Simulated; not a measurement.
Program: an electronic-structure code.

The input (input.yaml):

```yaml
crystal:
  periodic: [false, false, false]
  atoms:
    - { symbol: C, position_ang: [-1.581195, 1.042157, 0.660671] }
    - { symbol: O, position_ang: [-0.626894, 0.009277, 0.554402] }
    - { symbol: C, position_ang: [0.488394, 0.284738, -0.165974] }
    - { symbol: C, position_ang: [1.321769, -0.685452, -0.560106] }
    - { symbol: Se, position_ang: [0.964723, -2.518758, -0.156054] }
    - { symbol: H, position_ang: [-2.382049, 0.678732, 1.318443] }
    - { symbol: H, position_ang: [-1.143864, 1.955418, 1.105716] }
    - { symbol: H, position_ang: [-2.016089, 1.300234, -0.322343] }
    - { symbol: H, position_ang: [0.689802, 1.341649, -0.381908] }
    - { symbol: H, position_ang: [2.238509, -0.443831, -1.096664] }
    - { symbol: H, position_ang: [2.112193, -3.021264, -0.935583] }
basis:
  gaussian: { orbitals: def2-SVP }
hamiltonian:
  xc: b3lyp
  dispersion: d4
neb:
  order_check: false
  images: 5
  f_tol: 0.05
  max_iterations: 8
  spring: 50.0
  final_atoms:
    - { symbol: H, position_ang: [0.56783967, -2.55188456, -0.47783264] }
    - { symbol: H, position_ang: [2.3597478, -2.17500208, -1.55722847] }
    - { symbol: H, position_ang: [0.56759628, 1.77784053, -0.13778364] }
    - { symbol: H, position_ang: [-1.97595364, 1.24517027, -0.33028999] }
    - { symbol: H, position_ang: [-1.39769966, 1.63267248, 1.32507822] }
    - { symbol: H, position_ang: [-2.35943699, 0.14969961, 1.03483631] }
    - { symbol: Se, position_ang: [1.85252018, -1.77558139, -0.22343438] }
    - { symbol: C, position_ang: [1.81257866, 0.1205156, -0.51553192] }
    - { symbol: C, position_ang: [0.66589922, 0.6824917, -0.10085705] }
    - { symbol: O, position_ang: [-0.43724111, 0.02628794, 0.39289125] }
    - { symbol: C, position_ang: [-1.59055141, 0.81068991, 0.61075232] }
  initial_path: idpp
```

Run as:

```bash
$ dft run input.yaml --threads 2 --pin off --max-ram 3072MiB --backend cpu --events-out ev --progress --plain --runs-dir out
```

Problem. Does this input run?

Solution. The input was rejected before any iteration.

```
Error: 10 input errors — fix all and re-run
  1. invalid value for `neb.final_atoms`: atom 0 is H but atom 0 of crystal.atoms is C — the final endpoint must list the same atoms in the same order
  2. invalid value for `neb.final_atoms`: atom 1 is H but atom 1 of crystal.atoms is O — the final endpoint must list the same atoms in the same order
  3. invalid value for `neb.final_atoms`: atom 2 is H but atom 2 of crystal.atoms is C — the final endpoint must list the same atoms in the same order
  4. invalid value for `neb.final_atoms`: atom 3 is H but atom 3 of crystal.atoms is C — the final endpoint must list the same atoms in the same order
  5. invalid value for `neb.final_atoms`: atom 4 is H but atom 4 of crystal.atoms is Se — the final endpoint must list the same atoms in the same order
  6. invalid value for `neb.final_atoms`: atom 6 is Se but atom 6 of crystal.atoms is H — the final endpoint must list the same atoms in the same order
  7. invalid value for `neb.final_atoms`: atom 7 is C but atom 7 of crystal.atoms is H — the final endpoint must list the same atoms in the same order
  8. invalid value for `neb.final_atoms`: atom 8 is C but atom 8 of crystal.atoms is H — the final endpoint must list the same atoms in the same order
  9. invalid value for `neb.final_atoms`: atom 9 is O but atom 9 of crystal.atoms is H — the final endpoint must list the same atoms in the same order
 10. invalid value for `neb.final_atoms`: atom 10 is C but atom 10 of crystal.atoms is H — the final endpoint must list the same atoms in the same order
```

Timing: the B3LYP-D4/def2-SVP path search behind this (11 atoms in its input) lasted 0.02 s of wall time on 2 threads of Arm Neoverse V1. The host was shared, so the time is rough. The program was a development build.
